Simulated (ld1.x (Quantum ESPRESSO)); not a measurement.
## Scattering properties, TM semilocal potential for Ir

Ir (Z = 77), norm-conserving Troullier–Martins (semilocal form), made with ld1.x (Quantum ESPRESSO) 7.5 (BP86, scalar-relativistic). Core [Xe], reference 4f14 5d7 6s2 6p0. Waves: 6s (bound): rc 2.00 bohr; 5d (bound): rc 2.20 bohr; 4f (bound): rc 0.75 bohr; 6p (bound, empty): rc 3.40 bohr. Local part: the p channel. Core correction: Bessel-smoothed model core, default radius (core density twice the valence density).

The phase is arctan(r·u′/u) with u = r·R(r), unwrapped; energies in Ry, scanned from -7 to 5 Ry. A pole is an energy at which the radial function vanishes at the test radius. The pseudo phase is shifted by a multiple of π to meet the all-electron one at the reference energy, and phase errors are pseudo minus all-electron; the curves can meet again beyond the range given. Levels narrower than the energy grid can be missing from the lists of poles. Where the grid stepped over a known ghost or core level, its pole and its step of π were put in at the level’s energy.

Q: For each channel, where are the poles, and over which energies does the pseudopotential scatter like the atom?

A:

```csv
channel,radius (bohr),reference energy (Ry),"poles, all-electron","poles, pseudo",unbroken range about the reference energy with phases within 0.05 rad,phase error 1 Ry above the reference energy (rad)
s,3.71,-0.48,"-0.06, 3.78","-0.07, 2.91",below 1.0,-0.009
p,3.71,-0.09,"-4.03, 0.82, 4.97","0.79, 3.99",-4.0 to 1.6,-0.010
d,3.71,-0.53,"-0.47, 2.38","-0.47, 2.39",the whole range,+0.001
f,3.71,-4.58,2.01,2.02,below 3.1,+0.000
```

A Bessel basis up to 400 Ry misses an occupied level by 0.11 Ry, so cutoffs and ghosts were not judged.

Phases in the p channel:

```json
{"E (Ry)": "-7.00", "all-electron": "4.609", "pseudo": "1.467"}
{"E (Ry)": "-6.74", "all-electron": "4.606", "pseudo": "1.465"}
{"E (Ry)": "-6.48", "all-electron": "4.604", "pseudo": "1.463"}
{"E (Ry)": "-6.22", "all-electron": "4.602", "pseudo": "1.460"}
{"E (Ry)": "-5.96", "all-electron": "4.599", "pseudo": "1.458"}
{"E (Ry)": "-5.70", "all-electron": "4.597", "pseudo": "1.455"}
{"E (Ry)": "-5.44", "all-electron": "4.594", "pseudo": "1.452"}
{"E (Ry)": "-5.18", "all-electron": "4.590", "pseudo": "1.449"}
{"E (Ry)": "-4.92", "all-electron": "4.587", "pseudo": "1.446"}
{"E (Ry)": "-4.66", "all-electron": "4.583", "pseudo": "1.442"}
{"E (Ry)": "-4.40", "all-electron": "4.579", "pseudo": "1.438"}
{"E (Ry)": "-4.14", "all-electron": "4.573", "pseudo": "1.433"}
{"E (Ry)": "-3.88", "all-electron": "1.430", "pseudo": "1.428"}
{"E (Ry)": "-3.62", "all-electron": "1.423", "pseudo": "1.423"}
{"E (Ry)": "-3.36", "all-electron": "1.417", "pseudo": "1.417"}
{"E (Ry)": "-3.10", "all-electron": "1.410", "pseudo": "1.409"}
{"E (Ry)": "-2.84", "all-electron": "1.402", "pseudo": "1.401"}
{"E (Ry)": "-2.58", "all-electron": "1.392", "pseudo": "1.392"}
{"E (Ry)": "-2.32", "all-electron": "1.381", "pseudo": "1.380"}
{"E (Ry)": "-2.06", "all-electron": "1.367", "pseudo": "1.366"}
{"E (Ry)": "-1.80", "all-electron": "1.349", "pseudo": "1.349"}
{"E (Ry)": "-1.54", "all-electron": "1.326", "pseudo": "1.325"}
{"E (Ry)": "-1.28", "all-electron": "1.295", "pseudo": "1.294"}
{"E (Ry)": "-1.02", "all-electron": "1.247", "pseudo": "1.246"}
{"E (Ry)": "-0.76", "all-electron": "1.168", "pseudo": "1.166"}
{"E (Ry)": "-0.50", "all-electron": "1.002", "pseudo": "1.000"}
{"E (Ry)": "-0.24", "all-electron": "0.498", "pseudo": "0.497"}
{"E (Ry)": "0.02", "all-electron": "-0.752", "pseudo": "-0.753"}
{"E (Ry)": "0.28", "all-electron": "-1.294", "pseudo": "-1.297"}
{"E (Ry)": "0.54", "all-electron": "-1.473", "pseudo": "-1.478"}
{"E (Ry)": "0.80", "all-electron": "-1.565", "pseudo": "-1.574"}
{"E (Ry)": "1.06", "all-electron": "-1.629", "pseudo": "-1.642"}
{"E (Ry)": "1.32", "all-electron": "-1.684", "pseudo": "-1.707"}
{"E (Ry)": "1.58", "all-electron": "-1.744", "pseudo": "-1.788"}
{"E (Ry)": "1.84", "all-electron": "-1.822", "pseudo": "-1.921"}
{"E (Ry)": "2.10", "all-electron": "-1.951", "pseudo": "-2.260"}
{"E (Ry)": "2.36", "all-electron": "-2.243", "pseudo": "-3.427"}
{"E (Ry)": "2.62", "all-electron": "-3.105", "pseudo": "-4.244"}
{"E (Ry)": "2.88", "all-electron": "-4.039", "pseudo": "-4.472"}
{"E (Ry)": "3.14", "all-electron": "-4.359", "pseudo": "-4.572"}
{"E (Ry)": "3.40", "all-electron": "-4.491", "pseudo": "-4.631"}
{"E (Ry)": "3.66", "all-electron": "-4.564", "pseudo": "-4.672"}
{"E (Ry)": "3.92", "all-electron": "-4.611", "pseudo": "-4.704"}
{"E (Ry)": "4.18", "all-electron": "-4.644", "pseudo": "-4.733"}
{"E (Ry)": "4.44", "all-electron": "-4.670", "pseudo": "-4.761"}
{"E (Ry)": "4.70", "all-electron": "-4.692", "pseudo": "-4.793"}
{"E (Ry)": "4.96", "all-electron": "-4.711", "pseudo": "-4.832"}
```

Timing: the run behind this needed 5.2 s of wall time on one thread (processor not recorded).
